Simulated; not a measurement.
Consider the substitution at a C–O bond: `NCO[SiH2][AlH2]` + NH₃ → `NCN` + `O[SiH2][AlH2]`.

Isolated molecules relaxed with PBE0-D4/def2-TZVP; ΔE leaves out vibrations. CBS: MP2 limit from def2 TZ/QZ plus the TZ coupled-cluster correction, frozen cores. This one scheme is used for every species. DFT in def2-TZVPP. B3LYP here is the variant with VWN-RPA as its local correlation; programs differ in this. HSE06 is defined as in plane-wave codes. One conformer a species, not always the lowest.

```csv
level,ΔE (kcal/mol),difference from CCSD(T)/CBS
PBE-D4,1.5,1.0
PBE0-D4,0.9,0.4
B3LYP-D4,1.7,1.2
r2SCANh-D4,1.5,1.0
CAM-B3LYP-D4,1.3,0.8
PBE,0.7,0.2
r2SCAN,1.5,1.0
r2SCANh,1.2,0.7
HSE06,0.1,-0.4
CAM-B3LYP,0.4,-0.1
LC-ωPBE,-0.1,-0.6
RPA@PBE/def2-TZVPP,0.9,0.4
MP2/def2-SVP,1.4,0.9
CCSD/def2-SVP,1.5,1.0
HF/CBS(def2),-0.1,-0.6
MP2/CBS(def2),0.2,-0.3
CCSD(T)/CBS,0.5,0
```

Largest T1 diagnostic among the species: 0.012.

At CCSD(T), def2-SVP lies +1.3 kcal/mol from the extrapolated value and def2-TZVPP +0.3 kcal/mol. Leaving LDA and LC-ωPBE aside and taking each functional with its dispersion term where it has one, the values, not all of them listed here, spread over 2.0 kcal/mol, from PBE-QIDH to BLYP-D4. The D4 term adds +1.2 kcal/mol with B3LYP and +0.8 kcal/mol with PBE0; it sums over pairs of atoms, weighted by their polarisabilities, and B3LYP, whose exchange is more repulsive, gets the larger term.

CCSD(T)/CBS has its own doubt, a few kJ/mol and more with outer-core shells, so smaller differences from it don't rank the levels.

Wall-clock times of runs on species here (4 to 13 atoms): BLYP-D4/def2-TZVPP single point (4 runs), 0.46 to 2.8 s each; LC-wPBE/def2-TZVPP single point (4 runs), 0.75 to 3.7 s each; r2SCANh-D4/def2-TZVPP single point (4 runs), 1.2 to 7 s each; PBE0-D4/def2-TZVP vibrational analysis (4 runs), 7.5 s to 2.6 min each. They ran on 2 to 4 threads of various AMD EPYC, Arm Neoverse and Intel Xeon processors. The hosts were shared, and the program was a development build.
